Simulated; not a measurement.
Reactions of CH4F2O2Si (`OC(F)O[SiH2]F`).

Calculated with an electronic-structure code (gas phase, PBE0-D4/def2-TZVP geometries, no zero-point term in ΔE). CCSD(T)/CBS is the MP2 limit (def2-TZVPP, def2-QZVPP) plus CCSD(T) − MP2 in def2-TZVPP, frozen cores. This one scheme is used for every species. Functionals use def2-TZVPP. def2 core potentials past Kr. For Te outer-core shells are correlated without core-valence functions, which leaves a few kJ/mol of doubt a bond. Each species was taken in one conformer, which may not be the lowest.

```json
{"reaction": "`OC(F)O[SiH2]F` + `N[Si](F)(Cl)Cl` → `F[SiH2]N[Si](F)(Cl)Cl` + `OC(O)F`", "CCSD(T)/CBS(def2) (kJ/mol)": "37"}
{"reaction": "`OC(F)O[SiH2]F` + `BN` → `BNC(O)F` + `O[SiH2]F`", "CCSD(T)/CBS(def2) (kJ/mol)": "1"}
{"reaction": "`OC(F)O[SiH2]F` + `O[SiH](O)O` → `O[SiH](O)O[SiH2]F` + `OC(O)F`", "CCSD(T)/CBS(def2) (kJ/mol)": "-19"}
{"reaction": "`OC(F)O[SiH2]F` + `[SiH3]S` → `F[SiH2]S[SiH3]` + `OC(O)F`", "CCSD(T)/CBS(def2) (kJ/mol)": "?"}
{"reaction": "`OC(F)O[SiH2]F` + H₂Te → `F[SiH2][TeH]` + `OC(O)F`", "CCSD(T)/CBS(def2) (kJ/mol)": "?"}
{"reaction": "`OC(F)O[SiH2]F` + `O[SiH2]O` → `O[SiH2]OC(O)F` + `O[SiH2]F`", "CCSD(T)/CBS(def2) (kJ/mol)": "-4"}
{"reaction": "`OC(F)O[SiH2]F` + `BN` → `BN[SiH2]F` + `OC(O)F`", "CCSD(T)/CBS(def2) (kJ/mol)": "51"}
{"reaction": "`OC(F)O[SiH2]F` + `O[SiH2]S` → `O[SiH2]S[SiH2]F` + `OC(O)F`", "CCSD(T)/CBS(def2) (kJ/mol)": "40"}
```

(1) Fill in the missing values. (Best estimate.)

Largest T1 diagnostic: 0.013, for `BNC(O)F`.

## Answers

(1) Computed: `OC(F)O[SiH2]F` + `[SiH3]S` → `F[SiH2]S[SiH3]` + `OC(O)F`: +38.7 kJ/mol; `OC(F)O[SiH2]F` + H₂Te → `F[SiH2][TeH]` + `OC(O)F`: +48.9 kJ/mol.

Wall-clock times of runs on species here (3 to 11 atoms): PBE0-D4/def2-TZVPP single point (18 runs), 0.25 to 13 s each on 2 to 4 threads; PBE0-D4/def2-TZVP vibrational analysis (15 runs), 1.5 s to 8.5 min each on 2 to 4 threads, plus one NVIDIA H100 GPU for one of the runs. They ran on various AMD EPYC, Arm Neoverse and Intel Xeon processors (where recorded). Some hosts and some GPUs were shared, so the times are rough. The program was a development build.
